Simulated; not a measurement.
Consider the formal exchange of groups at a B–S bond: `CCSBF` + `C[SiH](O)S` → `C[Si](O)(S)BF` + `CCS`.

Isolated molecules relaxed with PBE0-D4/def2-TZVP; ΔE leaves out vibrations. CCSD(T)/CBS is the MP2 limit (def2-TZVPP, def2-QZVPP) plus CCSD(T) − MP2 in def2-TZVPP, frozen cores. DFT in def2-TZVPP. One conformer a species, not always the lowest.

Task: Is it downhill or uphill in electronic energy at CCSD(T)/CBS, and by how much? (An estimate is asked.)

Result: Computed: Uphill: ΔE = +118.4 kJ/mol.

Task: What do these levels give: ωB97M-V, B2PLYP, PBE, r2SCAN, PBE0, MP2/def2-TZVPP, SCS-MP2/def2-TZVPP, HF/def2-QZVPP, SCS-MP2/def2-QZVPP, HF/CBS(def2), MP2/CBS(def2), CCSD/CBS(def2)? (An estimate is asked.)

Result: the program gave: ωB97M-V 120.8, B2PLYP 121.0, PBE 115.8, r2SCAN 123.4, PBE0 117.7, MP2/def2-TZVPP 126.6, SCS-MP2/def2-TZVPP 122.3, HF/def2-QZVPP 117.5, SCS-MP2/def2-QZVPP 122.2, HF/CBS(def2) 117.5, MP2/CBS(def2) 126.5, CCSD/CBS(def2) 116.7 kJ/mol.

Largest T1 diagnostic among the species: 0.013.

Wall times of runs on species here: PBE0-D4/def2-TZVP vibrational analysis (3 runs), 50 s to 2.5 min each. They ran on 2 to 4 threads of various Arm Neoverse and Intel Xeon processors. Shared hosts; development build.
